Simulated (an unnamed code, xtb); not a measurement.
PBE against PBE0 for C2H8F2Si2 (SMILES C[Si](C)(F)[SiH2]F), multiplicity 1. Each level is taken at its own relaxed geometries (xtb for GFN2-xTB; the unnamed code for the rest; where no basis is named, def2-TZVP; DFT functionals carry a dispersion term only where D3 is named).

The structure compared is the lowest at PBE0 among those that both levels reach and that pass the checks made (modes over 15 cm⁻¹, clear bonding, no singlet with degenerate open orbitals and, where defined, T1 under 0.022 for singlets or 0.03 for open shells and <S²> within 0.1 of the pure value). Its geometry at PBE0:

```xyz
14

C      1.3107     1.1928    -0.5936
Si    -0.0303     0.3553     0.3892
C     -1.7152     0.6586    -0.3421
F     -0.0150     0.9711     1.8826
Si     0.3984    -1.9512     0.6500
F      0.3988    -2.6365    -0.8106
H      1.3701     0.7673    -1.5993
H      1.1079     2.2631    -0.6898
H      2.2865     1.0714    -0.1179
H     -2.5017     0.2270     0.2808
H     -1.9063     1.7308    -0.4403
H     -1.7870     0.2090    -1.3364
H     -0.6427    -2.6385     1.4614
H      1.7261    -2.2202     1.2659
```
Charge 0, spin multiplicity 1.

| quantity | GFN2-xTB | PBE | PBE0 | PBE − PBE0 |
|---|---|---|---|---|
| C[Si](C)(F)[SiH2]F (C1) above C[Si](C)(F)[SiH2]F (Cs) [another conformation, C–Si–Si–F torsions 46/171° against 63°] (kcal/mol) | - | 0.2 | 0.2 | 0.0 |
| mean C–H bond (Å) | 1.087 | 1.100 | 1.093 | +0.007 |
| mean C–Si bond (Å) | 1.903 | 1.874 | 1.862 | +0.012 |
| mean F–Si bond (Å) | 1.627 | 1.635 | 1.614 | +0.020 |
| mean Si–H bond (Å) | 1.461 | 1.498 | 1.488 | +0.010 |
| mean Si–Si bond (Å) | 2.305 | 2.371 | 2.360 | +0.011 |
| highest mode (cm⁻¹) | 3047 | 3058 | 3139 | -80 |
| harmonic zero-point energy (kcal/mol) | 59.75 | 59.05 | 60.87 | -1.82 |

A dash: that level gave no like point that passes the checks.

Energy differences are electronic, without zero-point terms. The ab initio and DFT runs are restricted. Only some starts were tried; other isomers or loose complexes may lie lower. Modes are matched by rank, not by symmetry. 

PBE0 is itself an approximate functional, so these are differences between two approximations. Differences are taken before rounding.
Bonds are judged by distance (1.2 times the sum of covalent radii, 1.32 for bridging hydrogen, 1.5 where pieces are held stiffly; atoms across a flat four-ring of two O, N, S or halogen bridges, and doubly bridged s-block atoms, are not joined).
